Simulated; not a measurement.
PBE against B3LYP (VWN5) for C2H6GaN (SMILES [H]/N=[CH]\[GaH][CH3]), multiplicity 1. Each level is taken at its own relaxed geometries (where no basis is named, def2-TZVP; DFT functionals carry a dispersion term only where D3 is named).

The structure compared is the lowest at B3LYP (VWN5) among those that both levels reach and that pass the checks made (modes over 15 cm⁻¹, clear bonding, no singlet with degenerate open orbitals and, where defined, T1 under 0.022 for singlets or 0.03 for open shells and <S²> within 0.1 of the pure value). Its geometry at B3LYP (VWN5):

```xyz
10

H      2.8314     0.1790     0.6423
N      2.7482     0.0056    -0.3645
C      1.5294    -0.0855    -0.7253
Ga    -0.0336     0.0899     0.5298
C     -1.9327    -0.0495    -0.0126
H      1.3776    -0.2716    -1.7962
H      0.4089     0.3548     2.0253
H     -2.4632     0.8690     0.2510
H     -2.4152    -0.8652     0.5320
H     -2.0506    -0.2263    -1.0817
```
Charge 0, spin multiplicity 1.

| quantity | PBE | B3LYP (VWN5) | PBE − B3LYP (VWN5) |
|---|---|---|---|
| [CH3][GaH][CH][NH] (Cs) above [CH3][GaH][CH][NH] (Cs) [another conformation, C–Ga–C–N torsions 0° against 180°] (kcal/mol) | 0.3 | 0.3 | 0.0 |
| mean C–Ga bond (Å) | 1.996 | 1.996 | 0.000 |
| mean C–H bond (Å) | 1.101 | 1.093 | +0.008 |
| mean Ga–H bond (Å) | 1.591 | 1.582 | +0.009 |
| mean N–C bond (Å) | 1.283 | 1.274 | +0.009 |
| mean N–H bond (Å) | 1.036 | 1.025 | +0.011 |
| highest mode (cm⁻¹) | 3250 | 3354 | -104 |
| harmonic zero-point energy (kcal/mol) | 44.13 | 45.36 | -1.23 |

Energy differences are electronic, without zero-point terms. The ab initio and DFT runs are restricted. Only some starts were tried; other isomers or loose complexes may lie lower. Modes are matched by rank, not by symmetry. 

B3LYP (VWN5) is itself an approximate functional, so these are differences between two approximations. Differences are taken before rounding.
The multiplicity was held at 1; other spin states were not compared, and one may lie lower.
Bonds are judged by distance (1.2 times the sum of covalent radii, 1.32 for bridging hydrogen, 1.5 where pieces are held stiffly; atoms across a flat four-ring of two O, N, S or halogen bridges, and doubly bridged s-block atoms, are not joined).
